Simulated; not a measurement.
Stepwise reaction of `[SH][GaH2]` with methanol, as a gas-phase model of exchange steps in deposition or etching. ΔE in kJ/mol.

Program: an electronic-structure code. Geometries: PBE0-D4/def2-TZVP. ΔE: electronic, gas phase. CCSD(T)/CBS adds triple-zeta CCSD(T) − MP2 to the extrapolated MP2 energy (def2 sets, frozen cores). This one scheme is used for every species. DFT in def2-TZVPP. B3LYP here is the variant with VWN-RPA as its local correlation; programs differ in this. For Ga outer-core shells are correlated without core-valence functions, which leaves a few kJ/mol of doubt a bond. Scalar relativity is left out up to krypton. One conformer a species, not always the lowest.

```tsv
step	reaction	PBE-D4	B3LYP-D4	ωB97M-V	CCSD(T)/CBS
2	`C[O][GaH][SH]` + CH₃OH → `C[O][Ga]([SH])[O]C` + H₂	-24.2	-28.8	-24.3	-31.2
```

Q: Give the row of step 1, `[SH][GaH2]` + CH₃OH → `C[O][GaH][SH]` + H₂. (Best estimate.)

A: Computed: 
```json
{"step": "1", "reaction": "`[SH][GaH2]` + CH₃OH → `C[O][GaH][SH]` + H₂", "PBE-D4": "-40.0", "B3LYP-D4": "-41.8", "ωB97M-V": "-36.5", "CCSD(T)/CBS": "-42.2"}
```

Q: By hand: ΔE of the 2 steps together at CCSD(T)/CBS.

A: (-42.2) + (-31.2) = -73.4 kJ/mol, or -36.7 kJ/mol a step.

In ΔE each step is higher than the one before. All are downhill at CCSD(T)/CBS. PBE-D4 differs from CCSD(T)/CBS by 2.2 to 7.0 kJ/mol a step. Isolated molecules leave out the surface, adducts and barriers. Largest T1 diagnostic: 0.014.

Wall-clock times of runs on species here (2 to 13 atoms): PBE-D4/def2-TZVPP single point (5 runs), 0.1 to 3.4 s each on 2 to 4 threads, plus one NVIDIA H100 GPU for one of the runs; PBE0-D4/def2-TZVP vibrational analysis (4 runs), 0.15 s to 2.3 min each on 2 to 4 threads. The processor was AMD EPYC 7R13 (where recorded). Some hosts and some GPUs were shared, so the times are rough. The program was a development build.
